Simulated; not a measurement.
# Pulling the pair apart

The pair of H$_{2}$ (SMILES [H][H], atoms 1–2) and CHF$_{3}$ (SMILES FC(F)F, atoms 3–7), both closed shells, in one local arrangement (a lower one may exist), relaxed at PBE0-D4/def2-TZVP:

H1  (0.326, -0.047, -3.141)
H2  (0.229, -0.034, -2.402)
F3  (1.001, -0.350, 0.516)
C4  (-0.125, -0.025, 1.150)
F5  (0.044, 1.161, 1.730)
F6  (-1.101, 0.079, 0.250)
H7  (-0.374, -0.784, 1.896)
(Å)

CHF$_{3}$ is shifted rigidly along the line between the mean atom positions of the two fragments (negative: closer). Counterpoise interaction energies in kcal/mol. Program: an electronic-structure code. Basis: def2-TZVPPD. Cores are frozen in the correlated methods. B3LYP uses VWN-RPA correlation.

| shift (Å) | B3LYP-D4 | PBE-D4 | PBE0-D4 |
| --- | --- | --- | --- |
| -0.30 | -0.03 | -0.29 | -0.20 |
| -0.15 | -0.13 | -0.38 | -0.30 |
| 0.00 | -0.17 | -0.41 | -0.33 |
| 0.15 | -0.18 | -0.39 | -0.32 |
| 0.36 | -0.17 | -0.34 | -0.29 |
| 0.74 | -0.13 | -0.24 | -0.20 |
| 1.48 | -0.09 | -0.11 | -0.10 |
| 2.97 | -0.06 | -0.04 | -0.04 |

Problem. What does CCSD(T) give at these shifts? (An estimate is asked for; the value comes from the calculation.)

Solution. Computed: -0.11, -0.21, -0.24, -0.24, -0.22, -0.15, -0.07, -0.02 kcal/mol. For zero shift, CCSD(T) at an estimated basis limit (MP2 extrapolated from triple and quadruple zeta, plus CCSD(T) − MP2 in triple zeta) gives -0.27 kcal/mol. These are counterpoise interaction energies, counted from the two frozen fragments.

No T1 diagnostic of these runs exceeds 0.012.

For scale, one of the runs: CCSD(T)/def2-TZVPPD, 208 basis functions, launched by `dft run in.yaml --threads 4 --pin off --events-out ev --progress --plain --max-ram 9574MiB`. Hardware: 4 CPU threads of an Arm Neoverse V1, shared host. Wall time 65 s; peak host memory 3.1 GiB.
